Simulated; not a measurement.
Results of a calculation; reference values are marked as such.
Ionisation of the rutherfordium ion Rf3+, [Rn] 5f14 7s1, to [Rn] 5f14 as the strength of local exchange is varied. Code: a radial shooting solver on a logarithmic mesh with Libxc functionals. Model: scalar-relativistic Kohn-Sham, Slater X-alpha exchange (alpha = 2/3 is LDA exchange), no correlation, spin-polarised, spherical densities, point nucleus; open shells are filled with parallel spins first (spin-orbit coupling, left out, can overturn this in heavy ions).

alpha  E(Rf3+) (hartree)  exchange (hartree)  IE (eV)  -e of the level emptied (eV)  <r> of it (bohr)
0.667        -38493.7385           -563.3883   31.685                   27.996 (7s)             2.707
0.668        -38494.5924           -564.2460   31.695                   28.007 (7s)             2.707
0.718        -38537.3107           -607.1798   32.191                   28.534 (7s)             2.686
0.798        -38605.7627           -676.0759   32.992                   29.388 (7s)             2.653
0.831        -38634.0359           -704.5679   33.325                   29.743 (7s)             2.640
0.988        -38768.8419           -840.6994   34.930                   31.461 (7s)             2.579

NIST Atomic Spectra Database: 31.87 eV (theoretical). The Delta-SCF value meets it near alpha = 0.69.

Cost: 12 timed runs behind this took 0.4 to 0.45 s of wall time each (median 0.42 s), on one thread (processor not recorded).
